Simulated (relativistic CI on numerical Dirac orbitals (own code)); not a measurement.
Method of calculation: Dirac-Coulomb-Breit CI, separate exchange-only KLI orbitals for each configuration, QED by a radiative potential, unscaled Slater integrals (own radial code, finite nucleus).

CI space (outside the closed core [Ne]): 3s2, 3s.3p, 3p2, 3s.3d, 3d2, 3p.3d, 3p.4s, 3s.4s, 3d.4s, 3s.4p, 3s.4d, 3s.4f, 3s.5s, 3s.5p, 4s2, 3s.5d, 3s.5f, 3s.5g, 3s.6s, 3s.6p, 3s.6d. Levels of other configurations are missing.

At this charge energies of transitions that change n are usually good to better than 1 %, and those within a shell (Δn = 0) to a few per cent.

Outline of the computed level scheme of Cf LXXXVII. Lowest level of each configuration: 3s2 1S_0 at 0.00 eV; 3s.3p 3P°_0 at 226.02 eV; 3p2 3P_0 at 534.01 eV; 3s.3d 3D_1 at 2006.19 eV; 3p.3d 3F°_2 at 2246.68 eV; 3d2 3F_2 at 4033.29 eV; 3s.4s 3S_1 at 6518.40 eV; 3s.4p 3P°_0 at 6634.46 eV; 3p.4s 3P°_0 at 6783.95 eV.

Some strong electric-dipole decays among the lowest 43 levels: 3s.4s 1S_0 → 3s.3p 1P°_1 (2.3e+14 s⁻¹); 3p.4s 3P°_0 → 3p2 3P_1 (2.2e+14 s⁻¹); 3s.4s 3S_1 → 3s.3p 3P°_2 (1.9e+14 s⁻¹); 3s.4p 3P°_1 → 3s2 1S_0 (1.7e+14 s⁻¹); 3p.4s 3P°_1 → 3p2 1D_2 (1.2e+14 s⁻¹); 3s.4p 1P°_1 → 3s2 1S_0 (1.1e+14 s⁻¹); 3p.4s 3P°_1 → 3s.3d 3D_2 (6.3e+13 s⁻¹); 3p2 1S_0 → 3s.3p 1P°_1 (6.0e+13 s⁻¹).

LS names give the leading component of a level, which can be under half, so a name can repeat, a term be missing and a line seem to break the LS rules.

The run behind this needed 1.1 s (wall time) on one thread (processor not recorded).
